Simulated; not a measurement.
Species: No3+. Configuration: [Xe] 4f14 5d10 5f13 6s1 6p6 7p1 (not the ground configuration). Calculated with a radial shooting solver on a logarithmic mesh with Libxc functionals: Dirac Kohn-Sham, PBEsol, spin-unpolarised, spherical densities, finite nucleus; open shells fill j = l - 1/2 first; Fermi nuclear charge, rms radius 5.9 fm (estimated from 0.836 A^(1/3) + 0.57 fm).

X-ray form factor f0, the Fourier transform of the density (f0(0) = 99):

sin(theta)/lambda (1/angstrom),f0 (electrons)
0.05,98.011
0.1,95.322
0.15,91.526
0.2,87.148
0.25,82.529
0.3,77.903
0.4,69.263
0.5,61.937
0.6,55.917
0.8,46.755
1,40.109
1.25,33.869
1.5,28.873
2,21.152

Timing: the calculation behind this took 0.28 s of wall time on one thread (processor not recorded).
